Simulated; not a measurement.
The structure below was handed to an optimiser as a first guess. SiCBr4, start arrangement: two intended bridges, folded.

```xyz
6

Si    -0.2558    -0.3354    -1.3277
C     -0.2558    -0.3354     1.4443
Br    -0.2558    -0.3354    -3.6377
Br    -0.2558    -0.3354     3.4043
Br     1.8185    -0.3354     0.0583
Br    -0.7952     1.6768     0.0583
```
Charge 0, spin multiplicity 1.

**Question.** What does the optimisation end at, by PBE-D3(BJ)/def2-TZVP, restricted?

**Answer.** After 22 energy evaluations the energy has fallen by 55.6 kcal/mol and the atoms rearrange to a network that is three-dimensional, 6 bonds (3 Br with 1 neighbour, 1 Br with 2 neighbours, 1 C with 4 neighbours, 1 Si with 3 neighbours). Against the start: No longer counted as bonds: Si1–Br5 (2.49 → 3.49 Å). Newly counted as bonds: Si1–C2 (2.77 → 1.96 Å), C2–Br5 (2.49 → 1.91 Å), C2–Br6 (2.50 → 2.13 Å). The end point (C1): minimum.

Final geometry:
```xyz
6

Si    -1.2007    -0.5881    -0.7438
C      0.1762    -0.0881     0.5590
Br     0.0007    -0.4880    -2.6778
Br    -0.2702    -0.6682     2.3495
Br     2.0659     0.0436     0.3006
Br    -0.7718     1.7886     0.2123
```

Another start of this set ends 17.6 kcal/mol lower at this level (BrC(Br)=[Si](Br)Br; Cs). Bonds are judged by distance (1.2 times the sum of covalent radii, 1.32 for bridging hydrogen, 1.5 where pieces are held stiffly; atoms across a flat four-ring of two O, N, S or halogen bridges, and doubly bridged s-block atoms, are not joined).
